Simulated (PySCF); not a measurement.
Work out the structure from these simulated measurements.

Formula: C7H8N2.

| Property | Result |
| --- | --- |
| Dipole | 1.49 D [PBE0/def2-SVPD] |
| Rotational structure | rotational constants A, B, C: 5.256, 0.914, 0.782 GHz [PBE0-D3(BJ)/def2-SVP] |
| 13C NMR | chemical shifts (computed TMS as zero) by class: 166.5 (1 C), 161.5 (1 C), 161.4 (1 C), 143.8 (1 C), 139.4 (1 C), 131.6 (1 C), 51.0 (1 C) ppm [GIAO CAM-B3LYP/pcSseg-1] |
| Valence photoelectron | vertical ionisation energy: 9.06 eV [ΔSCF PBE0/def2-SVPD] |
| NMR, other nuclei | isotropic shieldings of nuclei other than C and H, by class: -119 (1 N), -102 (1 N) ppm [GIAO CAM-B3LYP/pcSseg-1] |
| 1H NMR | chemical shifts (computed TMS as zero) by class: 8.72 (1 H), 8.69 (1 H), 8.61 (1 H), 8.02 (1 H), 7.27 (1 H), 3.68 (3 H) ppm [GIAO CAM-B3LYP/pcSseg-1] |
| UV, strongest line | among the 10 lowest singlet transitions: S8 at 6.88 eV (180 nm, f = 0.398) [TDDFT PBE0/def2-SVPD] |

Electronic properties: PySCF, gas phase, density fitting. Levels stand in brackets. The structure is a single PBE0-D3(BJ)/def2-SVP conformer in the gas phase; no vibrational or solvent corrections. NMR values are class means; diastereotopic atoms form classes of their own.

Q: Give a SMILES that accounts for the data.

A: Numbering: `[CH3:1]/[N:2]=[CH:3]/[c:4]1[cH:5][cH:6][cH:7][n:8][cH:9]1`. Its formula, C7H8N2, gives 5 degrees of unsaturation: 1 ring and 4 π bonds in the structure found (Kekulé form). 7 carbons fall into 7 classes; from least to most shielded: imine carbon [C3] (166.5 ppm), aromatic CH next to a ring nitrogen [C7] (161.5 ppm), aromatic CH next to a ring nitrogen [C9] (161.4 ppm), aromatic CH carbon [C5] (143.8 ppm), substituted aromatic carbon [C4] (139.4 ppm), aromatic CH carbon [C6] (131.6 ppm), N-methyl carbon [C1] (51.0 ppm). Hydrogen classes from least to most shielded: 1 H on an aromatic CH carbon, C5 (8.72 ppm), 1 H on an aromatic CH next to a ring nitrogen, C7 (8.69 ppm), 1 H on an aromatic CH next to a ring nitrogen, C9 (8.61 ppm), 1 H on an imine carbon, C3 (8.02 ppm), 1 H on an aromatic CH carbon, C6 (7.27 ppm), 3 H on an N-methyl carbon, C1 (3.68 ppm, a mean of values up to 0.9 ppm apart in this geometry). The other shieldings belong to: -119 ppm, imine nitrogen [N2]; -102 ppm, pyridine-type nitrogen [N8]. The first electron is taken from the HOMO, whose largest Löwdin shares are 0.17 on the substituted aromatic carbon, 0.17 on the imine nitrogen, 0.15 on an aromatic CH next to a ring nitrogen and 0.13 on an aromatic CH next to a ring nitrogen. The optimised geometry has point group Cs and is an asymmetric top. Structure: `C/N=C/C1=CC=CN=C1`. Computed isomers that give other values at the same levels: `C/N=C\c1ccncc1` (rotational constant A: 4.006 GHz; this holds for the one conformer computed); `[H]/N=C/c1ccc(N)cc1` (smallest rotational constant: 0.835 GHz; this holds for the one conformer computed); `C/N=C/c1ccccn1` (dipole moment: 1.03 D; this holds for the one conformer computed). The assignments are read from this structure; whether some other isomer fits the data as well wasn't checked.

Shape of the structure used: `[CH3:1]/[N:2]=[CH:3]/[c:4]1[cH:5][cH:6][cH:7][n:8][cH:9]1`: N2–C3–C4–C5 0°.

Wall-clock times with 17 atoms in the input: CAM-B3LYP/pcSseg-1 NMR shielding, 49 s; PBE0-D3(BJ)/def2-SVP geometry optimisation (3 runs), 74 s to 2.2 min each; TDDFT PBE0/def2-SVPD (2 runs), 6.3 to 7.5 min each. They ran on one thread of Arm Neoverse V1 or Intel Xeon Platinum 8259CL (where recorded). This isn't a like-for-like benchmark. Some hosts were shared with other jobs.
